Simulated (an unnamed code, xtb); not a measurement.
Two structures of CH5ISnZn

Structure a is a singlet given by its coordinates and structure b is `[CH3][Zn][SnH2][I]`, a singlet. Both are isolated molecules in the gas phase, relaxed with r2SCAN-D4/def2-SVP.

a (Å):

```yaml
atoms:
  - { symbol: C, position_ang: [0.8551, -1.3206, 0.1845] }
  - { symbol: I, position_ang: [1.2523, 2.4894, -1.9010] }
  - { symbol: Sn, position_ang: [-1.4162, -1.1060, 0.4221] }
  - { symbol: Zn, position_ang: [-0.1974, 0.8484, -0.8046] }
  - { symbol: H, position_ang: [-1.3780, -0.3595, -1.3590] }
  - { symbol: H, position_ang: [1.0120, -2.2634, -0.3621] }
  - { symbol: H, position_ang: [1.4994, -0.5684, -0.3136] }
  - { symbol: H, position_ang: [-1.0512, 0.7620, 0.7521] }
  - { symbol: H, position_ang: [1.2542, -1.4331, 1.2045] }
```

Close contacts (Å): C1–Sn3 2.29, I2–Zn4 2.45, Sn3–Zn4 2.61, C1–H6 1.10, C1–H7 1.11, C1–H9 1.10, Sn3–H5 1.93, Sn3–H8 1.93, Zn4–H5 1.78, Zn4–H8 1.78.

b (Å):

```yaml
atoms:
  - { symbol: C, position_ang: [1.6673, 3.3561, 0.1145] }
  - { symbol: I, position_ang: [3.6322, -0.8729, 3.2605] }
  - { symbol: Sn, position_ang: [3.9266, -0.5067, 0.5472] }
  - { symbol: Zn, position_ang: [2.6512, 1.6919, 0.2421] }
  - { symbol: H, position_ang: [2.0505, 4.0964, 0.8363] }
  - { symbol: H, position_ang: [1.7473, 3.7946, -0.8939] }
  - { symbol: H, position_ang: [0.5974, 3.1998, 0.3309] }
  - { symbol: H, position_ang: [3.3102, -1.9654, -0.1244] }
  - { symbol: H, position_ang: [5.6307, -0.5572, 0.3178] }
```

**Question.** Which of the two would you expect CCSD(T)/def2-SVP + ΔMP2/def2-TZVPP electronic energies to favour?

**Answer.** Structure a; the calculation gives E(b) − E(a) = +2.3 kcal/mol.

Level by level:

```csv
level,geometry,E(b) − E(a) (kcal/mol),departure from the last row (kcal/mol),"job, with rough time for the two"
r2SCAN-D4/def2-SVP,r2SCAN-D4/def2-SVP,+4.9,+2.6,"optimisation, 84 s"
HF/def2-SVP,r2SCAN-D4/def2-SVP,−4.9,−7.1,part of the CCSD(T) run
MP2/def2-SVP,r2SCAN-D4/def2-SVP,+0.7,−1.6,part of the CCSD(T) run
CCSD(T)/def2-SVP,r2SCAN-D4/def2-SVP,+2.2,−0.1,single point
CCSD(T)/def2-SVP + ΔMP2/def2-TZVPP,r2SCAN-D4/def2-SVP,+2.3,,"single point, 2 min"
```

HF/def2-SVP puts the two in the other order. The largest departure from CCSD(T)/def2-SVP + ΔMP2/def2-TZVPP is that of HF/def2-SVP, 7.1 kcal/mol. A small imaginary or near-zero mode remains, so no thermal terms are given. Levels run at GFN2-xTB geometries aren't shown. The last row adds to CCSD(T) the change of the MP2 difference between the two basis sets, here +0.1 kcal/mol.

The correlated steps freeze 14 core orbitals; the filled d shell of I and Sn is correlated; the last core shell of Zn is correlated, in a basis made for valence electrons. Atoms past krypton carry core potentials in the def2 sets and no spin–orbit term is included. Run with the unnamed code; the last row on 2 threads of Arm Neoverse V1 on a shared host.
